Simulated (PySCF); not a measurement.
Two species compared at the same levels of theory.

First species: C8H10N2Si.
InChI=1S/C8H10N2Si/c1-7(2)3-4-8-9-5-6-10(8)11/h5-6H,1H2,2,11H3

Second species: C7H8P2.
Bonds: C1–C2 (double), C2–C3, C3–C4 (aromatic), C4–C5 (aromatic), C5–P6 (aromatic), P6–C7 (aromatic), C7–C8, C7–P9 (aromatic), C3–P9 (aromatic). Hydrogens: H10, H11 on C1; H12 on C2; H13 on C4; H14 on C5; H15, H16, H17 on C8.

Levels: CAM-B3LYP/def2-SVPD for dipole moment, HOMO energy, LUMO energy, HOMO–LUMO gap, static isotropic polarisability and electronic spatial extent ⟨r²⟩ about the centre of nuclear charge; TDDFT CAM-B3LYP/def2-SVPD for lowest singlet excitation; TDA CAM-B3LYP/def2-SVPD for lowest triplet excitation (Tamm–Dancoff); PBE0-D3(BJ)/def2-SVP for rotational constant A and rotational constant C. Geometries: PBE0-D3(BJ)/def2-SVP. All species are isolated and taken at one optimised geometry, non-relativistic unless stated; the electronic structure was computed with PySCF and density fitting.

The conformers computed, where there is a choice (atom-mapped SMILES and torsion angles):
- `[CH2:1]=[CH:2][c:3]1[cH:4][cH:5][p:6][c:7]([CH3:8])[p:9]1`: C1–C2–C3–C4 -1°

Values for the first species:

| Item | Value |
| --- | --- |
| Dipole moment | 3.27 D |
| HOMO energy | -7.35 eV |
| LUMO energy | -0.40 eV |
| HOMO–LUMO gap | 6.95 eV |
| Lowest singlet excitation | 4.46 eV |
| Lowest triplet excitation (Tamm–Dancoff) | 2.92 eV |
| Static isotropic polarisability | 146.2 au |
| Electronic spatial extent ⟨r²⟩ about the centre of nuclear charge | 2678 bohr² |
| Rotational constant A | 1.732 GHz |
| Rotational constant C | 0.406 GHz |

(1) Estimate the same properties for the second species, and the change in each.

Answers

(1) 
| property | first | second | second less first |
| --- | --- | --- | --- |
| dipole moment | 3.27 D | 0.85 D | -2.42 D |
| HOMO energy | -7.35 eV | -7.70 eV | -0.35 eV |
| LUMO energy | -0.40 eV | -1.33 eV | -0.93 eV |
| HOMO–LUMO gap | 6.95 eV | 6.37 eV | -0.58 eV |
| lowest singlet excitation | 4.46 eV | 3.88 eV | -0.58 eV |
| lowest triplet excitation (Tamm–Dancoff) | 2.92 eV | 2.37 eV | -0.55 eV |
| static isotropic polarisability | 146.2 au | 142.3 au | -3.9 au |
| electronic spatial extent ⟨r²⟩ about the centre of nuclear charge | 2678 bohr² | 1761 bohr² | -917 bohr² |
| rotational constant A | 1.732 GHz | 2.259 GHz | +0.527 GHz |
| rotational constant C | 0.406 GHz | 0.630 GHz | +0.224 GHz |

On the first: The polarisability is 21.66 Å³ as a volume (1 au = 0.148185 Å³), or 1.70 au for each of the 86 electrons. S1 lies 2.49 eV below the HOMO–LUMO gap; its leading configuration is HOMO→LUMO, weight 0.92.

On the second: In wavenumbers S1 is 31300 cm⁻¹ (1 eV = 8065.54 cm⁻¹). The principal polarisabilities are 79.6, 142.1 and 205.2 au; their mean is the isotropic value.

Wall-clock times with 17 to 21 atoms in the input: PBE0-D3(BJ)/def2-SVP geometry optimisation (2 runs), 2.5 to 3.1 min each; TDDFT CAM-B3LYP/def2-SVPD (2 runs), 2 to 10 min each. They ran on one thread of Arm Neoverse V1 or Arm Neoverse V2. This isn't a like-for-like benchmark. The hosts were shared with other jobs, which can slow a run.
